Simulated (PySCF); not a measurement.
Al2(mu-H)2(F)4 (Al2F4H2), SMILES [AlH]([F])[F].[F][AlH][F] (of the two monomers; the molecule is their bridged dimer), neutral, multiplicity 1.

The structure is a stationary point at B3LYP-D3(BJ)/def2-SVP. The isomer is the one that the SMILES or the coordinates give; other isomers of the formula were not compared.

All values below come from PySCF with PBE0/def2-TZVP.

Symmetry labels are those of the subgroup D2h that the program uses (full group D2h).

Computed valence orbital energies around the gap with their symmetry:
| orbital | symmetry | energy (eV) |
|---|---|---|
| HOMO−7 | B2g | -12.39 |
| HOMO−6 | B1u | -12.36 |
| HOMO−5 | B1g | -12.10 |
| HOMO−4 | Au | -12.08 |
| HOMO−3 | B2u | -12.01 |
| HOMO−2 | Ag | -11.99 |
| HOMO−1 | B3g | -11.89 |
| HOMO | B3u | -10.66 |
| LUMO | B1u | -1.89 |
| LUMO+1 | B2u | -0.88 |
| LUMO+2 | Ag | -0.19 |
| LUMO+3 | B2g | -0.05 |
